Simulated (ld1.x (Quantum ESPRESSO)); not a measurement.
Pseudopotential generation for O: PAW, LDA (PZ), scalar-relativistic.

Input for ld1.x (Quantum ESPRESSO) 7.5:

```
&input
   title='O', zed=8., rel=1, dft='PZ', iswitch=3,
   config='[He] 2s2 2p2',
   nld=2, rlderiv=1.85, eminld=-6.0, emaxld=5.0, deld=0.02
 /
 &inputp
   pseudotype=3, lpaw=.true., tm=.true., lloc=-1, rcloc=1.45,
   nlcc=.true., new_core_ps=.true., rcore=0.30,
   which_augfun='BESSEL', rmatch_augfun=0.45,
   file_pseudopw='O.UPF', file_wfcaegen='ae.wfc', file_wfcncgen='nc.wfc', file_beta='beta', file_chi='chi', file_wfcusgen='us.wfc'
 /
4
2S  1  0   2.00   0.00  0.50  0.60  0.0
2S  1  0   0.00  -2.60  0.50  0.60  0.0
2P  2  1   2.00   0.00  1.50  1.70  0.0
2P  2  1   0.00  -1.35  1.50  1.70  0.0
 &test
   configts(1)='2s2 2p2'
 /
```

Command:

```bash
ld1.x < O.in > O.out
```

Resulting log (shortened: banner, matrices, multipoles, cross overlaps and the repeated all-electron block are left out):

```
Program LD1 v.7.5
     --------------------------- All-electron run ----------------------------

     O
     scalar relativistic calculation

     atomic number is  8.00
     dft =PZ   lsd =0 sic =0 latt =0  beta=0.20 tr2=1.0E-14
     Exchange-correlation= PZ
                           (   1   1   0   0   0   0   0)
     mesh =1095 r(mesh) =  99.04343 a.u. xmin = -7.00 dx = 0.01250
     1 Ry =  13.60569312 eV, c = 137.03599908

     n l     nl                  e(Ry)          e(Ha)          e(eV)
     1 0     1S 1( 2.00)       -40.7090       -20.3545      -553.8736
     2 0     2S 1( 2.00)        -4.2642        -2.1321       -58.0170
     2 1     2P 1( 2.00)        -3.1862        -1.5931       -43.3505

     final scf error:  4.6E-15 reached in  32 iterations

     Etot =    -145.353407 Ry,     -72.676704 Ha,   -1977.633852 eV

     Ekin =     144.984012 Ry,      72.492006 Ha,    1972.607976 eV
     Encl =    -330.152413 Ry,    -165.076207 Ha,   -4491.952422 eV
     Eh   =      53.356572 Ry,      26.678286 Ha,     725.953151 eV
     Exc  =     -13.541578 Ry,      -6.770789 Ha,    -184.242558 eV

     normalization and overlap integrals

     s(1S/1S) =  1.000000  <r> =   0.2005  <r2> =    0.0543  r(max) =   0.1298
     s(2S/2S) =  1.000000  <r> =   1.0337  <r2> =    1.2711  r(max) =   0.8357
     s(2P/2P) =  1.000000  <r> =   1.0006  <r2> =    1.2505  r(max) =   0.7375

     ------------------------ End of All-electron run ------------------------

     --------------------- Generating PAW atomic setup --------------------

      Generating local potential from pseudized AE potential:
      Matching radius rcloc =   1.4500

      Local pseudo, rcloc= 1.449 Estimated cut-off energy=    10.89 Ry

      Computing core charge for nlcc:

       r > 0.30 : true rho core
      Core charge pseudized with two Bessel functions
      Integrated core pseudo-charge :   1.53
      Wfc-us  2S rcutus= 0.604  Estimated cut-off energy=   111.60 Ry
      Wfc-us  2S rcutus= 0.604  Estimated cut-off energy=   113.62 Ry
      Wfc-us  2P rcutus= 1.683  Estimated cut-off energy=    29.04 Ry
      Wfc-us  2P rcutus= 1.683  Estimated cut-off energy=    54.45 Ry

     Required augmentation: BESSEL   radius:    0.450000
     Suggested rho cutoff for augmentation: 265.57 Ry

     Estimated PAW energy =  -36.471023 Ryd

     ------------------- End of pseudopotential generation -------------------

     Computing logarithmic derivative in   1.84841
     Computing logarithmic derivative in   1.84841
     Computing the partial wave expansion
     R is outside the sphere for l=    0 j= 0.00
     R is outside the sphere for l=    0 j= 0.00
     R is outside the sphere for l=    1 j= 0.00
     R is outside the sphere for l=    1 j= 0.00

     ---------------------- Testing the pseudopotential ----------------------

     O
     scalar relativistic calculation

     atomic number is  8.00   valence charge is  6.00
     dft = SLA  PZ   NOGX NOGC   lsd =0 sic =0 latt =0  beta=0.20 tr2=1.0E-14
     mesh =1095 r(mesh) =  99.04343 xmin = -7.00 dx = 0.01250

     n l     nl             e AE (Ry)        e PS (Ry)    De AE-PS (Ry)
     1 0     2S   1( 2.00)       -4.26417       -4.26417        0.00000
     2 1     2P   1( 2.00)       -3.18620       -3.18620        0.00000

     eps = 6.0E-15  iter =  3

     Etot =    -145.353407 Ry,     -72.676704 Ha,   -1977.633852 eV
     Etotps =   -36.471031 Ry,     -18.235515 Ha,    -496.213649 eV

     Ekin =      29.556096 Ry,      14.778048 Ha,     402.131166 eV
     Encl =     -66.797157 Ry,     -33.398578 Ha,    -908.821615 eV
     Ehrt =      14.311608 Ry,       7.155804 Ha,     194.719345 eV
     Ecxc =     -13.541577 Ry,      -6.770789 Ha,    -184.242544 eV
     (Ecc =      -4.992702 Ry,      -2.496351 Ha,     -67.929173 eV)

     ---------------------- End of pseudopotential test ----------------------
```

Generation and configuration tests took about 1.6 s on one core of a shared server CPU.

Transferability test of the new file with ld1.x, input:

```
&input
   title='O', zed=8., rel=1, dft='PZ', iswitch=2,
   config='[He] 2s2 2p2'
 /
 &test
   file_pseudo='O.UPF', nconf=10,
   configts(1)='2s2 2p2',
   configts(2)='2s2 2p4',
   configts(3)='2s2 2p3',
   configts(4)='2s2 2p1',
   configts(5)='2s1 2p5',
   configts(6)='2s2 2p0',
   configts(7)='2s2 2p3.5',
   configts(8)='2s2 2p4.3',
   configts(9)='2s2 2p2', lsdts(9)=1,
   configts(10)='2s2 2p4', lsdts(10)=1
 /
```

```bash
ld1.x < O.test.in > O.test.out
```

Pseudopotential blocks of its output, shortened (energy terms left out; the distinct warnings before each block abridged to one line each):

```
     ---------------------- Testing the pseudopotential ----------------------

     n l     nl             e AE (Ry)        e PS (Ry)    De AE-PS (Ry)
     1 0     2S   1( 2.00)       -4.26417       -4.26417        0.00000
     2 1     2P   1( 2.00)       -3.18620       -3.18620        0.00000

     eps = 6.0E-15  iter =  3

     Etot =    -145.353407 Ry,     -72.676704 Ha,   -1977.633852 eV
     Etotps =   -36.471031 Ry,     -18.235515 Ha,    -496.213649 eV

     ---------------------- End of pseudopotential test ----------------------

          BEWARE! Errors in PS-KS equations
     Warning: n=1, l=0 expected 0 nodes, found 1
     Warning: n=2, l=1 expected 0 nodes, found 2
     ---------------------- Testing the pseudopotential ----------------------

     n l     nl             e AE (Ry)        e PS (Ry)    De AE-PS (Ry)
     1 0     2S   1( 2.00)       -1.74582       -2.26956        0.52375  !
     2 1     2P   1( 4.00)       -0.67608       -0.67608        0.00000

     eps = 8.4E-29  iter =  6

     Etot =    -149.049789 Ry,     -74.524894 Ha,   -2027.925687 eV
     Etotps =   -15.698411 Ry,      -7.849205 Ha,    -213.587762 eV
     dEtot_ae =      -3.696382 Ry
     dEtot_ps =      20.772620 Ry,   Delta E=     -24.469001 Ry

     ---------------------- End of pseudopotential test ----------------------

          ---------------------- Testing the pseudopotential ----------------------

     n l     nl             e AE (Ry)        e PS (Ry)    De AE-PS (Ry)
     1 0     2S   1( 2.00)       -2.89559       -2.89615        0.00056
     2 1     2P   1( 3.00)       -1.80713       -1.82847        0.02134  !

     eps = 7.5E-15  iter = 11

     Etot =    -147.830923 Ry,     -73.915462 Ha,   -2011.342178 eV
     Etotps =   -38.959898 Ry,     -19.479949 Ha,    -530.076422 eV
     dEtot_ae =      -2.477516 Ry
     dEtot_ps =      -2.488868 Ry,   Delta E=       0.011352 Ry

     ---------------------- End of pseudopotential test ----------------------

          ---------------------- Testing the pseudopotential ----------------------

     n l     nl             e AE (Ry)        e PS (Ry)    De AE-PS (Ry)
     1 0     2S   1( 2.00)       -5.81386       -5.81914        0.00527  !
     2 1     2P   1( 1.00)       -4.78017       -4.76133       -0.01885  !

     eps = 9.0E-17  iter = 11

     Etot =    -141.387157 Ry,     -70.693579 Ha,   -1923.670271 eV
     Etotps =   -32.515195 Ry,     -16.257597 Ha,    -442.391759 eV
     dEtot_ae =       3.966250 Ry
     dEtot_ps =       3.955836 Ry,   Delta E=       0.010414 Ry

     ---------------------- End of pseudopotential test ----------------------

          BEWARE! Errors in PS-KS equations
     ---------------------- Testing the pseudopotential ----------------------

     n l     nl             e AE (Ry)        e PS (Ry)    De AE-PS (Ry)
     1 0     2S   1( 1.00)       -1.77955       -1.30186       -0.47769  !
     2 1     2P   1( 5.00)       -0.70544       -0.70544        0.00000

     eps = 3.3E-22  iter =  4

     Etot =    -147.977870 Ry,     -73.988935 Ha,   -2013.341482 eV
     Etotps =   -13.284057 Ry,      -6.642028 Ha,    -180.738796 eV
     dEtot_ae =      -2.624462 Ry
     dEtot_ps =      23.186974 Ry,   Delta E=     -25.811436 Ry

     ---------------------- End of pseudopotential test ----------------------

          ---------------------- Testing the pseudopotential ----------------------

     n l     nl             e AE (Ry)        e PS (Ry)    De AE-PS (Ry)
     1 0     2S   1( 2.00)       -7.51559       -7.53689        0.02129  !
     2 1     2P   1( 0.00)       -6.56055       -6.54564       -0.01491  !

     eps = 5.7E-16  iter =  7

     Etot =    -135.731038 Ry,     -67.865519 Ha,   -1846.714846 eV
     Etotps =   -26.878161 Ry,     -13.439080 Ha,    -365.696010 eV
     dEtot_ae =       9.622369 Ry
     dEtot_ps =       9.592870 Ry,   Delta E=       0.029500 Ry

     ---------------------- End of pseudopotential test ----------------------

          ---------------------- Testing the pseudopotential ----------------------

     n l     nl             e AE (Ry)        e PS (Ry)    De AE-PS (Ry)
     1 0     2S   1( 2.00)       -2.28990       -2.28922       -0.00068
     2 1     2P   1( 3.50)       -1.20764       -1.23516        0.02753  !

     eps = 1.0E-16  iter = 18

     Etot =    -148.581903 Ry,     -74.290952 Ha,   -2021.559778 eV
     Etotps =   -39.723313 Ry,     -19.861657 Ha,    -540.463210 eV
     dEtot_ae =      -3.228496 Ry
     dEtot_ps =      -3.252283 Ry,   Delta E=       0.023787 Ry

     ---------------------- End of pseudopotential test ----------------------

          BEWARE! Errors in PS-KS equations
     ---------------------- Testing the pseudopotential ----------------------

     n l     nl             e AE (Ry)        e PS (Ry)    De AE-PS (Ry)
     1 0     2S   1( 2.00)       -1.45416       -1.89041        0.43625  !
     2 1     2P   1( 4.30)       -0.39424       -0.39424        0.00000

     eps = 1.7E-28  iter =  6

     Etot =    -149.209566 Ry,     -74.604783 Ha,   -2030.099569 eV
     Etotps =   -13.931054 Ry,      -6.965527 Ha,    -189.541639 eV
     dEtot_ae =      -3.856159 Ry
     dEtot_ps =      22.539977 Ry,   Delta E=     -26.396136 Ry

     ---------------------- End of pseudopotential test ----------------------

          ---------------------- Testing the pseudopotential ----------------------

     n l     nl             e AE (Ry)        e PS (Ry)    De AE-PS (Ry)
     1 0     2S   1( 1.00)       -4.38318       -4.38290       -0.00028
     2 1     2P   1( 2.00)       -3.31246       -3.31075       -0.00172
     1 0     2S   2( 1.00)       -4.06700       -4.06752        0.00053
     2 1     2P   2( 0.00)       -2.97813       -2.97545       -0.00269

     eps = 7.5E-15  iter = 11

     Etot =    -145.517591 Ry,     -72.758796 Ha,   -1979.867692 eV
     Etotps =   -36.635565 Ry,     -18.317782 Ha,    -498.452252 eV
     dEtot_ae =      -0.164184 Ry
     dEtot_ps =      -0.164534 Ry,   Delta E=       0.000350 Ry

     ---------------------- End of pseudopotential test ----------------------

          BEWARE! Errors in PS-KS equations
     ---------------------- Testing the pseudopotential ----------------------

     n l     nl             e AE (Ry)        e PS (Ry)    De AE-PS (Ry)
     1 0     2S   1( 1.00)       -1.82991       -2.37889        0.54897  !
     2 1     2P   1( 3.00)       -0.75735       -0.75735        0.00000
     1 0     2S   2( 1.00)       -1.61232       -2.09601        0.48370  !
     2 1     2P   2( 1.00)       -0.54973       -0.54973        0.00000

     eps = 1.8E-28  iter =  6

     Etot =    -149.153353 Ry,     -74.576676 Ha,   -2029.334747 eV
     Etotps =   -15.751641 Ry,      -7.875821 Ha,    -214.312000 eV
     dEtot_ae =      -3.799946 Ry
     dEtot_ps =      20.719389 Ry,   Delta E=     -24.519335 Ry

     ---------------------- End of pseudopotential test ----------------------
```
